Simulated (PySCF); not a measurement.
# U⁸⁴⁺ (uranium, charge +84): r2SCANh calculation

Configuration: [He] 2s2 2p4, high-spin 3P determinant. Computed with PySCF 2.14 in an uncontracted even-tempered set (17 s from 70 bohr⁻², ratio 2.2; 10 p from 91 bohr⁻², ratio 2.2; 5 d from 350 bohr⁻², ratio 2.4; 5 f from 520 bohr⁻², ratio 2.4; 4 g from 780 bohr⁻², ratio 2.4), with no relativity, point nucleus.

- Total energy: -14299.00 hartree
- One-electron energy: -14804.25 hartree
- Hartree (Coulomb) energy: 633.72 hartree
- Exchange-correlation energy: -128.47 hartree
- Kinetic energy: 14298.69223 hartree
- ⟨S²⟩: 2.0000
- ⟨L²⟩: 2.000
- Sum of ⟨r⟩: 0.3932 bohr
- Sum of ⟨r²⟩: 0.02663 bohr²
- Traceless quadrupole moment −½Σ⟨3z² − r²⟩ along its main axis: -0.00154 e·bohr²

```csv
shell,electrons,mean orbital energy (eV),spread (eV),"rms radius, mean of both spins (bohr)"
1s α,1,-109885.5,0,0.0190
1s β,1,-109823.5,0,0.0190
2s α,1,-25885.9,0,0.0726
2s β,1,-25792.7,0,0.0726
2p α,3,-25513.1,51.113,0.0620
2p β,1,-25438.6,0,0.0620
```

A non-relativistic calculation at this Z misses sizeable relativistic shifts. Spin-orbit coupling is strong in this species (close to jj coupling), so the high-spin LS determinant is a model state, not a physical level.
